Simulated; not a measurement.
Q: Coherent X-ray form factor from a spherical all-electron density. All-electron calculation, Dirac Kohn-Sham, PBEsol, spin-unpolarised, spherical densities, point nucleus. Program: a radial shooting solver on a logarithmic mesh with Libxc functionals.

sin(theta)/lambda (1/angstrom),f0 (electrons)
0.05,84.652
0.1,81.186
0.15,76.768
0.2,72.289
0.25,68.127
0.3,64.333
0.4,57.608
0.5,51.744
0.6,46.647
0.8,38.522
1,32.371
1.25,26.325
1.5,21.705
2,16.164

The species is in the configuration that NIST lists as its ground one. Which atom or ion scatters so?

A: Neutral radon, [Rn]. Extrapolating in s^2 from the first two rows gives f0(0) = 85.8, near the electron count 86; among species with that count, the fall with angle is slower the higher Z, and the table is that of Z = 86; from so few rows the species is fixed only to a neighbour or two.

Cost: the run behind this took 0.18 s (wall time) on one thread (processor not recorded).
